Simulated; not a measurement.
Bk92+, 5 electrons, occupied as [He] 2s2 2p1.

All-electron calculation, scalar-relativistic Kohn-Sham, r2SCAN, spin-polarised, spherical densities, finite nucleus; open shells are filled with parallel spins first (spin-orbit coupling, left out, can overturn this in heavy ions); meta-GGA in the generalised Kohn-Sham scheme; Fermi nuclear charge, rms radius 5.82 fm (estimated from 0.836 A^(1/3) + 0.57 fm). Program: a radial shooting solver on a logarithmic mesh with Libxc functionals.

Energy parts (eV):
total: -404171.28
kinetic: 548651.79
electron-nucleus: -960247.55
Hartree: 10571.16
exchange-correlation: -3146.69

Orbitals (lengths in bohr, moments of r in powers of bohr; r(max) is where P^2 peaks):
orbital,occ.,eigenvalue (eV),r(max),<1/r>
1s up,1,-144967.7,0.007349,135.6
1s down,1,-144926.2,0.007347,135.6
2s up,1,-36496.41,0.04360,33.06
2s down,1,-36419.60,0.04362,33.01
2p up,1,-31914.81,0.03746,26.80
2p down,0,-31830.12,0.03750,26.77

The highest occupied level is 2p up at -31915 eV. The electron density at the nucleus is 1.022e+07 e/bohr^3 (large components only). For comparison, the ionisation energy in NIST's Atomic Spectra Database is 36200 eV (theoretical). In exact Kohn-Sham theory the highest level is minus the ionisation energy, but local and semilocal functionals leave it too shallow, through self-interaction and a potential that decays too fast; potentials with the right tail come closer. The spin density at the nucleus is -461 e/bohr^3 (1s -2465, 2s 2004). The density falls to 0.001 e/bohr^3 at r = 0.22 bohr.

The run behind this took 0.08 s of wall time on one thread (processor not recorded).
